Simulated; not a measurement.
A nudged elastic band was laid between two geometries of CH4OSi2 (8 atoms, charge 0, multiplicity 1).

Theory: UKS B3LYP-D4/def2-SVP.

```json
{"movable images": "7", "climbing image": "yes", "spring": "5.0 eV/Å²", "optimiser": "quadratic models (default)", "start path": "through a guess of the saddle point", "force threshold": "0.05 eV/Å", "iteration limit": "60", "end points": "relaxed"}
```

First end point:

```xyz
8
Properties=species:S:1:pos:R:3
O 0.684 -0.901 3.139
Si 0.733 -0.694 1.628
C 0.732 -0.430 -0.044
Si -0.634 0.515 -0.867
H 1.575 -0.847 -0.607
H -1.606 0.932 0.189
H -0.128 1.739 -1.559
H -1.357 -0.313 -1.879
```

Last end point:

```xyz
8
Properties=species:S:1:pos:R:3
O -0.476 -0.611 1.534
Si 1.216 -0.417 1.440
C 0.916 0.236 -0.401
Si -0.899 -0.072 -0.039
H 1.387 -0.381 -1.186
H -1.795 1.117 0.028
H 1.226 1.283 -0.567
H -1.576 -1.155 -0.809
```

**Question.** Which bonds break or form, and what moves?

**Answer.** Bonds broken: Si4–H7. Bonds formed: O1–Si4, C3–H7.

**Question.** Give the energies along the band, and the barrier.

**Answer.** The run converged. The highest image is number 2 of 0 to 8, 44.1 kcal/mol above the first end and 100.8 kcal/mol above the last; the last end lies 56.7 kcal/mol below the first. Neighbouring images differ by up to 2.2 eV, so the band resolves the path poorly. A vibrational analysis at the climbing image gives one clearly imaginary mode, 1142i cm⁻¹: a first-order saddle point. The orbitals were unrestricted but ended closed-shell.

```csv
image,path coordinate (Å),energy (kcal/mol),Si4–H7 (Å),O1–Si4 (Å),C3–H7 (Å)
0,0.00,0.0,1.49,4.45,2.78
1,0.92,9.3,1.48,4.33,2.42
2,1.84,44.1,1.62,4.23,1.48
3,2.67,12.4,2.17,4.28,1.10
4,3.50,-1.1,2.47,4.23,1.09
5,4.33,-1.2,2.46,3.89,1.09
6,5.15,-1.9,2.47,3.48,1.09
7,5.98,-5.6,2.47,2.53,1.09
8,6.81,-56.7,2.57,1.72,1.10
```

**Question.** What is the geometry of the highest image?

**Answer.** 
```xyz
8
Properties=species:S:1:pos:R:3
O 0.816 -0.259 2.968
Si 0.930 -1.026 1.631
C 0.669 -0.205 -0.105
Si -0.901 0.266 -0.858
H 1.405 -0.552 -0.847
H -1.944 0.801 0.043
H 0.439 1.157 -0.649
H -1.414 -0.183 -2.183
```

Time of the run: 5.3 min on 2 threads of Intel(R) Xeon(R) 6975P-C (Granite Rapids) (shared host), peak memory 0.34 GiB.
